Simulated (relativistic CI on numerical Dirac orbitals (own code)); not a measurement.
Method of calculation: Dirac-Coulomb-Breit CI, orbitals from a KLI potential per configuration, QED by a radiative potential, unscaled Slater integrals (own radial code, finite nucleus).

Configuration list (outside the closed core [Ar]): 3d10 4s, 3d10 4p, 3d10 4d, 3d10 4f, 3d10 5s, 3d10 5p, 3d10 5d, 3d10 5f, 3d10 5g, 3d9 4s2, 3d10 6s, 3d10 6p, 3d10 6d, 3d9 4s 4p, 3d10 6f, 3d10 7s, 3d9 4s 4d, 3d10 8s, 3d9 4s 4f, 3d9 4s 5s, 3d9 4s 5p, 3d9 4s 5d, 3d9 4s 5f. Double excitations out of closed p, d and f shells are left out; levels of such configurations are missing from the list, as are those of other unlisted configurations, and high levels can miss mixing partners.

At this charge energies of transitions that change n are usually good to better than 1 %, and those within a shell (Δn = 0) to a few per cent.

Outline of the computed level scheme of Cf LXX. Lowest level of each configuration: 3d10 4s 2S_1/2 at 0.00 eV; 3d10 4p 2P°_1/2 at 164.88 eV; 3d10 4d 2D_3/2 at 854.92 eV; 3d10 4f 2F°_5/2 at 1188.10 eV; 3d10 5s 2S_1/2 at 2195.62 eV; 3d10 5p 2P°_1/2 at 2276.63 eV; 3d10 5d 2D_3/2 at 2607.42 eV; 3d10 5f 2F°_5/2 at 2761.01 eV; 3d10 5g 2G_7/2 at 2836.58 eV.

Some strong electric-dipole decays among the lowest 16 levels: 3d10 5g 2G_9/2 → 3d10 4f 2F°_7/2 (1.1e+14 s⁻¹); 3d10 5g 2G_7/2 → 3d10 4f 2F°_5/2 (1.1e+14 s⁻¹); 3d10 5f 2F°_7/2 → 3d10 4d 2D_5/2 (6.4e+13 s⁻¹); 3d10 5f 2F°_5/2 → 3d10 4d 2D_3/2 (5.9e+13 s⁻¹); 3d10 5s 2S_1/2 → 3d10 4p 2P°_3/2 (4.1e+13 s⁻¹); 3d10 5d 2D_5/2 → 3d10 4p 2P°_3/2 (3.1e+13 s⁻¹); 3d10 5p 2P°_1/2 → 3d10 4s 2S_1/2 (2.7e+13 s⁻¹); 3d10 5p 2P°_1/2 → 3d10 4d 2D_3/2 (2.2e+13 s⁻¹).

LS names give the leading component of a level, which can be under half, so a name can repeat, a term be missing and a line seem to break the LS rules.

Run time: the calculation behind this took 1.3 s (wall time) on one thread of Arm Neoverse V2. The host was shared with other jobs.
